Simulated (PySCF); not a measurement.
A species of formula C6H10FOP has this rotational fingerprint, computed with PBE0/pcSseg-1 in PySCF (dipole) on a GFN2-xTB geometry, gas phase:

| Property | Result |
| --- | --- |
| Rotational constants | A = 2048, B = 1066, C = 929.8 MHz |
| Dipole components | \|μa\| = 1.58 D, \|μb\| = 3.23 D, \|μc\| = 1.61 D |
| Inertial defect | -177.45 u·Å² |
| κ | -0.76 |

Task: Which candidate fits, each taken in the one conformer that was computed?
A. `CC(C)(C)[P@@]1(=O)C=C1F`
B. `[CH3:1][CH2:2][P@@:3]1(=[O:4])[CH2:5][CH:6]=[C:7]([F:8])[CH2:9]1` with C1–C2–P3–O4 51°, C2–P3–C5–C6 95°, P3–C5–C6–C7 10°, C6–C7–C9–P3 -10°, C2–P3–C9–C7 -96°

Result: A. It is CC(C)(C)[P@@]1(=O)C=C1F, an asymmetric top, point group C1. The candidates at the same level (rigid rotor, commonest isotopes):

| SMILES | A (MHz) | B (MHz) | C (MHz) | μa (D) | μb (D) | μc (D) | Δ (u·Å²) | point group | rotor |
| --- | --- | --- | --- | --- | --- | --- | --- | --- | --- |
| CC(C)(C)[P@@]1(=O)C=C1F | 2048 | 1066 | 929.8 | 1.58 | 3.23 | 1.61 | -177.45 | C1 | asymmetric top |
| CC[P@@]1(=O)CC=C(F)C1 | 2288 | 963.8 | 856.1 | 0.56 | 1.17 | 2.69 | -155.00 | C1 | asymmetric top |

`CC[P@@]1(=O)CC=C(F)C1` has A 12 % too high. No structure here is proved a minimum.

Run times: of two timed runs behind this (PBE0/pcSseg-1 NMR shielding; inputs of 19 atoms), the shorter took 39 s of wall time and the longer 1.9 min, on one thread (processor not recorded).
